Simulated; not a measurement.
The gradient vanishes at this geometry of RuH2 (point group C2v).

```xyz
3

Ru    -0.0165     0.0047    -0.6922
H      1.1941    -0.0250     0.3177
H     -1.1776     0.0203     0.3745
```
Charge 0, spin multiplicity 3.

Problem. Minimum or saddle, according to CAM-B3LYP/def2-TZVP with def2 ECPs, unrestricted as run?

Solution. Minimum. Modes (cm⁻¹): 695, 2029, 2106. No other multiplicity that converged ends lower. At this point <S²> = 2.01. Spin–orbit coupling is left out, which matters for heavy atoms.
